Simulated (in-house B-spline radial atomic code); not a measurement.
Ionising No6+ with different functionals

Computed with a B-spline radial code for spherical atoms: scalar-relativistic (spin-free X2C) Hamiltonian, Fermi nucleus of rms radius 5.89892 fm, spin-polarised at highest spin, spherical fractional occupations for the functionals, and exact exchange of hybrids averaged over the configuration. The ionisation energy is the difference of two self-consistent energies, [Rn] 5f10 → [Rn] 5f9, without Breit or QED terms; ε is the level of the shell that loses the electron (its least bound occupied spin orbital). There is no spin-orbit coupling in this Hamiltonian.

```
   method                    rung  ΔSCF (eV)  -ε(5f) (eV)
     PBE0           global hybrid      99.94        93.12
    B3LYP           global hybrid      99.97        92.51
    TPSSh           global hybrid      99.99        91.27
BHandHLYP           global hybrid      99.22        95.60
  r2SCAN0           global hybrid      99.63        92.88
    B97-1           global hybrid          ?            ?
    HSE06  range-separated hybrid      99.87        92.64
    wB97X  range-separated hybrid          ?            ?
CAM-B3LYP  range-separated hybrid      99.87        94.46
  LC-wPBE  range-separated hybrid     100.12        95.67
```

Question: What does B97-1 give?

Answer: ΔSCF 100.03 eV, and -ε(5f) = 92.69 eV.

Question: What does wB97X give?

Answer: ΔSCF 99.82 eV, and -ε(5f) = 95.48 eV.

Question: Among the functionals, which spreads more, the ΔSCF values or the orbital energies?

Answer: The orbital energies: ΔSCF values span about 0.90 eV and the orbital energies 4.40 eV; here energy differences depend much less on the functional than eigenvalues do.

Question: How do they compare with the NIST value?

Answer: NIST lists 97 eV ± 2 (tabulated theory, ground level to ground level). Errors run from +2.22 to +3.12 eV; all lie within about twice that uncertainty, so the table can't rank the methods.

Timing: 10 timed runs behind this needed 1.2 to 7.3 s of wall time each (median 1.6 s), on one thread (processor not recorded).
